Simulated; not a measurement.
The bromine ion Br3+, configuration [Ar] 3d10 4s2 4p2.

Method: Dirac Kohn-Sham, PBEsol, spin-unpolarised, spherical densities, finite nucleus; open shells fill j = l - 1/2 first; Fermi nuclear charge, rms radius 4.1629 fm; computed with a radial shooting solver on a logarithmic mesh with Libxc functionals.

Energy parts (Ry):
| part | energy |
|---|---|
| total | -5204.66845 |
| kinetic | 5336.85211 |
| electron-nucleus | -12486.56406 |
| Hartree | 2123.70349 |
| exchange-correlation | -178.65999 |

Orbitals (lengths in bohr, moments of r in powers of bohr):
orbital  occ.  eigenvalue (Ry)       <r^4>
1s1/2       2        -980.6357  0.00001563
2s1/2       2        -130.0605    0.003106
2p1/2       2        -117.4377    0.002136
2p3/2       4        -113.9496    0.002310
3s1/2       2        -20.26760      0.1945
3p1/2       2        -15.87783      0.2235
3p3/2       4        -15.37464      0.2405
3d3/2       4         -7.75068      0.3861
3d5/2       6         -7.67044      0.3964
4s1/2       2         -3.97626       11.09
4p1/2       2         -2.96192       18.73
4p3/2       0         -2.90788       19.83

The highest occupied level is 4p1/2 at -40.299 eV. Summed over all electrons, <r^2> = 19.86 bohr^2, which gives a Langevin (diamagnetic) susceptibility term of -15.7 x 10^-6 cm^3/mol. The density falls to 0.001 e/bohr^3 at r = 3.27 bohr. For comparison, the ionisation energy in NIST's Atomic Spectra Database is 47.78 eV (measured). In exact Kohn-Sham theory the highest level is minus the ionisation energy, but local and semilocal functionals leave it too shallow, through self-interaction and a potential that decays too fast; potentials with the right tail come closer.

Beside tabulated values, note that spin-unpolarised runs miss the spin-polarisation part of the exchange energy of open shells.

Cost: the calculation behind this took 0.09 s on one thread (processor not recorded).
